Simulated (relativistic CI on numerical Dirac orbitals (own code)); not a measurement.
**Fl XCVI: sensitivity of the levels to the model**

Base calculation: Dirac-Coulomb-Breit CI, orbitals from a KLI potential per configuration, model QED, unscaled Slater integrals.

CI space (outside the closed core [Ne]): 3s2 3p6 3d, 3s2 3p5 3d2, 3s 3p6 3d2, 3s2 3p6 4s, 3s2 3p6 4p, 3s2 3p6 4d, 3s2 3p5 3d 4s, 3s2 3p6 4f, 3s2 3p5 3d 4p, 3p6 3d3, 3p5 3d4, 3p5 3d3 4s. Double excitations out of closed p, d and f shells are left out; levels of such configurations are missing from the list, as are those of other unlisted configurations, and high levels can miss mixing partners. These lack a partner that the ground configuration has and come out too high: 3s2 3p5 3d 4p.

Variants: (1) QED terms removed. Shifts of the energy above 3s2 3p6 3d 2D_3/2, in eV, for the lowest level and the first level of each name with at least 55 % of one term (blank where a level changes its place among those of its configuration and J or its character, or is not in the variant):

| Level | Base | Δ(1) |
| --- | --- | --- |
| 3s2 3p6 3d 2D_3/2 | 0.00 | 0.00 |
| 3s2 3p5 3d2 4D°_1/2 | 463.63 | +6.53 |
| 3s2 3p6 3d 2D_5/2 | 567.93 | -1.02 |
| 3s2 3p5 3d2 4G°_9/2 | 1013.08 | +5.55 |
| 3s2 3p5 3d2 2H°_11/2 | 1029.69 | +5.55 |
| 3s2 3p5 3d2 2G°_9/2 | 1062.13 | +5.55 |
| 3s2 3p5 3d2 2F°_5/2 | 1106.35 | +5.55 |
| 3s2 3p5 3d2 2P°_1/2 | 1115.99 | +5.55 |
| 3s2 3p5 3d2 4G°_11/2 | 1577.80 | +4.55 |
| 3s 3p6 3d2 4F_3/2 | 4115.15 | +27.36 |
| 3s2 3p5 3d2 2H°_9/2 | 4260.16 | +7.10 |
| 3s 3p6 3d2 4F_7/2 | 4676.28 | +26.37 |
| 3s 3p6 3d2 4F_5/2 | 4682.01 | +26.37 |
| 3s 3p6 3d2 4P_3/2 | 4695.25 | +26.37 |

At this charge energies of transitions that change n are usually good to better than 1 %, and those within a shell (Δn = 0) to a few per cent.

Ionisation energy from the two ground configurations alone: base 15481.4 eV.

LS names give the leading component of a level, which can be under half, so a name can repeat, a term be missing and a line seem to break the LS rules.

Run times: of two timed runs behind this, the shorter took 0.53 s of wall time and the longer 0.98 s, on one thread of AMD EPYC 7R43 (Zen 3). The hosts were shared with other jobs.
